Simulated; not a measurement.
All-electron atom: Ni VII in [Ne] 3s2 3p5 3d5 (not the ground configuration). Calculated with a radial shooting solver on a logarithmic mesh with Libxc functionals: scalar-relativistic Kohn-Sham, LDA (Slater exchange, Perdew-Wang correlation), spin-polarised, spherical densities, finite nucleus; open shells are filled with parallel spins first; Fermi nuclear charge, rms radius 3.7757 fm.

Unscreened Slater integrals over Kohn-Sham orbitals (eV). They are taken over the spin-up orbitals.

F0(3d,3d): 33.088
F2(3d,3d): 16.108
F4(3d,3d): 10.191
F0(3d,3p): 33.247
F2(3d,3p): 16.173
G1(3d,3p): 19.557
G3(3d,3p): 12.197
F0(3d,3s): 33.624
G2(3d,3s): 15.041
F0(3d,2p): 44.330
F2(3d,2p): 9.7601
G1(3d,2p): 7.6724
G3(3d,2p): 4.3688
F0(3p,3p): 33.722
F2(3p,3p): 16.995
F0(3p,3s): 34.076
G1(3p,3s): 22.608
F0(3p,2p): 45.528
F2(3p,2p): 9.5567
G0(3p,2p): 3.7652
G2(3p,2p): 3.9732
F0(3s,3s): 34.474
F0(3s,2p): 45.729
G1(3s,2p): 3.9449
F0(2p,2p): 115.27
F2(2p,2p): 54.311

Derived for the open shells (J is the average intra-shell exchange parameter used in DFT+U). 3p: J = F2/5 = 3.399 eV. 3d: Racah B = F2/49 - 5 F4/441 = 0.2132 eV, C = 35 F4/441 = 0.8088 eV, C/B = 3.79, F4/F2 = 0.633, J = (F2 + F4)/14 = 1.879 eV.

Timing: the run behind this took 0.11 s on one thread (processor not recorded).
